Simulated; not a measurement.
Consider the redistribution: `[O]=[Ta]([OH])([F])[Cl]` + `[CH3][GeH]([SH])[Cl]` → `[O]=[Ta]([OH])([Cl])[Cl]` + `[CH3][GeH]([F])[SH]`.

Isolated molecules relaxed with PBE0-D4/def2-TZVP; ΔE leaves out vibrations. CBS: MP2 limit from def2 TZ/QZ plus the TZ coupled-cluster correction, frozen cores. DFT in def2-TZVPP. B3LYP here is the variant with VWN-RPA as its local correlation; programs differ in this. HSE06 is defined as in plane-wave codes. Elements past krypton have def2 core potentials. For Ge, Ta outer-core shells are correlated without core-valence functions, which leaves a few kJ/mol of doubt a bond. Scalar relativity is left out up to krypton. Each species was taken in one conformer, which may not be the lowest.

| level | ΔE (kJ/mol) | difference from CCSD(T)/CBS |
| --- | --- | --- |
| LDA (SPW92) | 23.6 | 5.3 |
| PBE-D4 | 25.7 | 7.4 |
| revPBE-D4 | 27.6 | 9.3 |
| BLYP-D4 | 25.4 | 7.1 |
| B97M-V | 20.2 | 1.9 |
| PBE0-D4 | 24.7 | 6.4 |
| B3LYP-D4 | 24.1 | 5.8 |
| r2SCANh-D4 | 22.7 | 4.4 |
| r2SCAN0-D4 | 22.6 | 4.3 |
| HSE06-D4 | 24.6 | 6.3 |
| BHLYP-D4 | 22.5 | 4.2 |
| CAM-B3LYP-D4 | 24.6 | 6.3 |
| ωB97X-V | 25.4 | 7.1 |
| ωB97M-V | 24.9 | 6.6 |
| B2PLYP | 19.1 | 0.8 |
| PBE-QIDH | 19.4 | 1.1 |
| PBE | 25.0 | 6.7 |
| revPBE | 25.5 | 7.2 |
| r2SCAN | 22.7 | 4.4 |
| PBE0 | 24.1 | 5.8 |
| B3LYP | 22.9 | 4.6 |
| r2SCANh | 22.5 | 4.2 |
| r2SCAN0 | 22.4 | 4.1 |
| HSE06 | 24.0 | 5.7 |
| BHLYP | 21.9 | 3.6 |
| CAM-B3LYP | 24.0 | 5.7 |
| LC-ωPBE | 28.4 | 10.1 |
| RPA@PBE/def2-TZVPP | 18.7 | 0.4 |
| HF/def2-SVP | 22.6 | 4.3 |
| MP2/def2-SVP | 15.6 | -2.7 |
| CCSD/def2-SVP | 21.4 | 3.1 |
| CCSD(T)/def2-SVP | 19.8 | 1.5 |
| HF/def2-TZVPP | 21.5 | 3.2 |
| SCS-MP2/def2-TZVPP | 15.4 | -2.9 |
| CCSD/def2-TZVPP | 20.6 | 2.3 |
| CCSD(T)/def2-TZVPP | 18.6 | 0.3 |
| HF/def2-QZVPP | 20.1 | 1.8 |
| MP2/def2-QZVPP | 13.1 | -5.2 |
| HF/CBS(def2) | 19.9 | 1.6 |
| CCSD/CBS(def2) | 20.3 | 2.0 |
| CCSD(T)/CBS | 18.3 | 0 |

Largest T1 diagnostic among the species: 0.020.

Leaving LDA and LC-ωPBE aside and taking each functional with its dispersion term where it has one, the values spread over 8.5 kJ/mol, from B2PLYP to revPBE-D4.

CCSD(T)/CBS has its own doubt, a few kJ/mol and more with outer-core shells, so smaller differences from it don't rank the levels.

Wall-clock times of runs on species here (6 to 9 atoms): revPBE-D4/def2-TZVPP single point (4 runs), 1 to 3 s each on 2 to 4 threads; PBE0-D4/def2-TZVPP single point (4 runs), 1.6 to 4.9 s each on 2 to 4 threads; B3LYP-D4/def2-TZVPP single point (4 runs), 2.3 to 7.5 s each on 2 to 4 threads; CCSD(T)/def2-SVP single point (4 runs), 2.5 to 8.1 s each on 2 to 4 threads; wB97M-V/def2-TZVPP single point (4 runs), 5.5 to 16 s each on 2 to 4 threads; CCSD(T)/def2-TZVPP single point (4 runs), 2.6 s to 2.3 min each on 2 to 4 threads, plus one NVIDIA H100 GPU for one of the runs. They ran on various AMD EPYC, Arm Neoverse and Intel Xeon processors. The hosts and some GPUs were shared with other jobs. The program was a development build.
